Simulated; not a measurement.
Reaction (cleavage of the B–Si bond): `B[SiH2][InH2]` + `[NH2][Al]([F])[SH]` → `B[NH][Al]([F])[SH]` + `[SiH3][InH2]`

Calculated with an electronic-structure code (gas phase, PBE0-D4/def2-TZVP geometries, no zero-point term in ΔE). CCSD(T)/CBS adds triple-zeta CCSD(T) − MP2 to the extrapolated MP2 energy (def2 sets, frozen cores). Functionals use def2-TZVPP. B3LYP here is the variant with VWN-RPA as its local correlation; programs differ in this. def2 core potentials past Kr. For In outer-core shells are correlated without core-valence functions, which leaves a few kJ/mol of doubt a bond. Each species was taken in one conformer, which may not be the lowest. Close contacts that the SMILES don't draw, and that count in the energies: H···Al 2.02 Å in `B[NH][Al]([F])[SH]`.

```csv
level,ΔE (kcal/mol)
r2SCAN-D4,-26.8
B3LYP-D4,-28.7
PBE0,-26.9
B3LYP,-29.2
r2SCANh,-27.5
CCSD/def2-SVP,-36.3
HF/def2-QZVPP,-38.4
SCS-MP2/def2-QZVPP,-29.1
```

Task: What does CCSD(T)/CBS give? (Estimate.)

Result: Computed: -27.5 kcal/mol. The listed levels differ from it by 0.7, -1.2, 0.6, -1.7, 0.0, -8.8, -10.9, -1.6 kcal/mol.

Largest T1 diagnostic among the species: 0.015.

From PBE to PBE0 (25 % exact exchange), in def2-TZVPP and without D4, ΔE moves by −2.5 kcal/mol. At CCSD(T), def2-SVP lies −8.1 kcal/mol from the extrapolated value and def2-TZVPP −0.9 kcal/mol.

CCSD(T)/CBS has its own doubt, a few kJ/mol and more with outer-core shells, so smaller differences from it don't rank the levels.

Wall times of runs on species here (7 to 9 atoms): CCSD(T)/def2-SVP single point (4 runs), 1.1 to 4.2 s each; B3LYP-D4/def2-TZVPP single point (4 runs), 2.1 to 5.5 s each; PBE0-D4/def2-TZVP relaxation (4 runs), 11 to 37 s each; PBE0-D4/def2-TZVP vibrational analysis (4 runs), 37 s to 2.2 min each. They ran on 2 to 4 threads of Arm Neoverse V2 or Intel Xeon Platinum 8488C (where recorded). Some hosts were shared with other jobs. The program was a development build.
